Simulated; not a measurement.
Geometry (Å), basis def2-TZVPD:
```xyz
2

K      0.00000     0.00000    -0.73765
F      0.00000     0.00000     1.55727
```

Output of a run of the program:

```
WARN dft: RAYON_NUM_THREADS=1 ignored (pool sized by the plan → 1); use --threads N
Functional definition: BLYP
integrals: 0.02 GiB planned
527 factors; their error is unknown
mean field: 0.19 GiB planned
mean field evaluation 1: about -18724.2416 eV, gradient 1.1e2 eV
mean field evaluation 2: about -18191.2674 eV, gradient 4.1e2 eV
mean field evaluation 4: about -18884.0067 eV, gradient 2.3e2 eV
mean field evaluation 8: about -18970.3958 eV, gradient 1.5e2 eV
mean field evaluation 16: about -19044.4137 eV, gradient 1.3e-3 eV
mean field evaluation 32: about -19043.7161 eV, gradient 3.8e-1 eV
mean field -19044.41365303 eV, -699.8692929816 hartree, gradient 4.5e-5 eV, S^2 0.750038; 4 other end points of the search recorded, 0 dependent functions left out
the calculation of the forces begins
reference -19044.41390521 eV, -699.8693022491 hartree; 15, 14 occupied and 61, 62 virtual orbitals, 527 factors
Total energy: -19044.41390521 eV, -699.8693022491 hartree
Atom 0 at    -0.000000    -0.000000    -0.737655 Å, force     0.000000    -0.000000    -0.235978 eV/Å
Atom 1 at     0.000000     0.000000     1.557271 Å, force     0.000000     0.000000     0.235978 eV/Å
Dipole moment:     0.000000    -0.000000     0.498836 e Å
```

Problem. Write an input that produces this run.

Solution. One answer among several that fit: 
Input:
```yaml
crystal:
  periodic: [false, false, false]
  atoms:
    - {symbol: K, position_ang: [-0.00000000, -0.00000000, -0.73765491]}
    - {symbol: F, position_ang: [0.00000000, 0.00000000, 1.55727147]}
basis:
  gaussian:
    orbitals: def2-TZVPD
hamiltonian:
  xc: {name: BLYP}
total_charge: -1
magnetization: {spin_polarized: true, initial_magnetization: 1}
output: {forces: true}
```
